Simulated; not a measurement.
Cartesian coordinates (Å):
SMILES: C/C=N\C
```xyz
11

C      1.2496    -0.4066    -0.4043
C      0.6003     0.8646     0.0430
N     -0.5862     1.0594     0.4269
C     -1.5149    -0.0507     0.4688
H      1.6519    -0.2814    -1.4142
H      2.1025    -0.6329     0.2432
H      0.5735    -1.2600    -0.4005
H      1.2508     1.7445     0.0351
H     -1.6545    -0.5120    -0.5155
H     -1.1882    -0.8346     1.1614
H     -2.4857     0.3107     0.8087
```
Charge 0, spin multiplicity 1.

Level of theory: frozen-core CCSD(T)/cc-pVTZ // PBE0-D4/def2-TZVP run with an electronic-structure code.

HF energy: -172.16117 Ha
MP2 correlation energy: -0.71887 Ha

Task: Estimate the CCSD correlation energy, the (T) correction, the total energy and the T1 diagnostic.

Result: 
CCSD correlation energy: -0.75553 Ha
(T) correction: -0.03199 Ha
CCSD(T) total energy: -172.94869 Ha
T1 diagnostic: 0.011
